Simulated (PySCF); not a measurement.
C6H11, charge +1, singlet, geometry from GFN2-xTB (a state made from the parent by changing its charge). Base run: PySCF with PBE0/STO-3G.

Geometry (Å):
```xyz
17

C      0.1711    -1.3418     0.4521
C      1.3537    -0.5683     0.2231
C      1.1609     0.8076    -0.4021
C     -0.1853     1.4011    -0.0001
C     -1.3192     0.4795    -0.4372
C     -1.1650    -0.9015     0.1874
H      0.2956    -2.3293     0.8869
H      1.8675    -0.5001     1.1998
H      2.0820    -1.1785    -0.3356
H      1.9733     1.4669    -0.0988
H      1.2064     0.7237    -1.4895
H     -0.3082     2.3795    -0.4604
H     -0.2184     1.5351     1.0828
H     -2.2833     0.9039    -0.1591
H     -1.3111     0.3906    -1.5251
H     -1.6939    -1.6779    -0.3891
H     -1.7059    -0.9729     1.1492
```
Charge +1, spin multiplicity 1.
All else is at PySCF's defaults.

Variants of this job, named by their change:

```
change                                   E (Eh)  HOMO (eV)  HOMO-LUMO gap (eV)  core-seconds (rough)                outcome
-----------------------------------  ----------  ---------  ------------------  --------------------  ---------------------
base                                 -231.92860     -13.14                4.95                     6              converged
functional = pbe                     -231.85667     -11.73                2.57                     5              converged
functional = tpss                    -232.26716     -11.95                2.74                     9              converged
functional = wb97m_v                          -          -                   -                     -  cut at the time limit
functional = b3lyp; dispersion = d4  -232.19834     -12.93                4.51                     5              converged
functional = pw6b95                  -232.49645     -13.29                5.07                     7              converged
functional = wb97x                            …          …                   …                    10              converged
functional = revpbe                           …          …                   …                     5              converged
functional = b3lyp                            …     -12.93                4.51                     6              converged
functional = m06                     -231.92679     -13.14                5.05                     8              converged
functional = b97-1                   -232.12945     -12.90                4.61                     5              converged
functional = m06l                    -232.08485     -12.10                3.02                     7              converged
functional = wb97x_v                          -          -                   -                     -  cut at the time limit
```

### Question
Complete the blanks.

### Answer

- functional = wb97x, E (Eh): -232.16788
- functional = wb97x, HOMO (eV): -15.59
- functional = wb97x, HOMO-LUMO gap (eV): 9.71
- functional = revpbe, E (Eh): -232.12840
- functional = revpbe, HOMO (eV): -11.77
- functional = revpbe, HOMO-LUMO gap (eV): 2.58
- functional = b3lyp, E (Eh): -232.17890

Absolute energies of different levels of theory aren't comparable as measures of quality.
